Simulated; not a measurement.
Values are calculated unless marked as measured or tabulated.
All-electron atom: Rg in [Rn] 5f14 6d10 7s1 (a chosen configuration; the ground configuration is not known). Level of theory: scalar-relativistic Kohn-Sham, PBE, spin-unpolarised, spherical densities, point nucleus (a radial shooting solver on a logarithmic mesh with Libxc functionals).

Radial electron density D(r) = 4 pi r^2 rho(r):

r (bohr)  D(r) (e/bohr)
0.001829          112.4
0.002498          138.4
0.003413          161.0
0.004662          174.1
0.00637           172.5
0.008702          158.1
0.01189           145.7
0.01624           158.2
0.02219           200.2
0.03031           231.9
0.04141           210.6
0.05657           183.2
0.07729           217.0
0.1056            219.4
0.1442            160.2
0.1971            175.0
0.2692            147.3
0.3678            76.33
0.5025            74.24
0.6865            53.53
0.9378            28.94
1.281             16.92
1.75              8.589
2.391             3.569
3.267             1.085
4.463            0.2034
6.097           0.01972
8.329         0.0007592

D(r) has 5 maxima, at r = 0.00530, 0.0313, 0.0914, 0.215, 0.498 bohr, and minima at 0.0124, 0.0561, 0.156, 0.411 bohr, inside which lie 1.78, 10.54, 30.22, 62.74 electrons.

The calculation behind this took 0.31 s on one thread (processor not recorded).
